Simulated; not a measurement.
Species: neutral potassium. Configuration: [Ne] 3s1.5 3p6 4s1 5s0.5 (fractional occupations, a model configuration).

Method: scalar-relativistic Kohn-Sham, XLYP, spin-polarised, spherical densities, point nucleus; open shells are filled with parallel spins first; computed with a radial shooting solver on a logarithmic mesh with Libxc functionals.

Energy parts (hartree):
total: -601.79434
kinetic: 605.45685
electron-nucleus: -1428.30686
Hartree: 254.58120
exchange-correlation: -33.52553

Orbitals (lengths in bohr, moments of r in powers of bohr; r(max) is where P^2 peaks):
| orbital | occ. | eigenvalue (hartree) | <r> | r(max) | <r^4> |
|---|---|---|---|---|---|
| 1s up | 1 | -129.7850 | 0.08103 | 0.05301 | 0.0002011 |
| 1s down | 1 | -129.7777 | 0.08103 | 0.05301 | 0.0002012 |
| 2s up | 1 | -13.22880 | 0.3877 | 0.3180 | 0.05669 |
| 2s down | 1 | -13.22168 | 0.3877 | 0.3181 | 0.05662 |
| 2p up | 3 | -10.54206 | 0.3505 | 0.2624 | 0.04875 |
| 2p down | 3 | -10.53472 | 0.3504 | 0.2624 | 0.04866 |
| 3s up | 1 | -1.49651 | 1.249 | 1.068 | 5.357 |
| 3s down | 0.5 | -1.46802 | 1.253 | 1.069 | 5.443 |
| 3p up | 3 | -0.87855 | 1.394 | 1.137 | 9.563 |
| 3p down | 3 | -0.85292 | 1.401 | 1.141 | 9.803 |
| 4s up | 1 | -0.15547 | 4.164 | 3.545 | 639.3 |
| 4p up | 0 | -0.07239 | 5.617 | 4.515 | 2425 |
| 5s up | 0.5 | -0.02878 | 12.14 | 10.96 | 39560 |

The highest occupied level is 5s up at -0.783 eV. The configuration is held as typed, so some empty levels lie below it. Spin moment in Bohr magnetons: 2. The density falls to 0.001 e/bohr^3 at r = 4.46 bohr.

The calculation behind this took 0.25 s of wall time on one thread (processor not recorded).
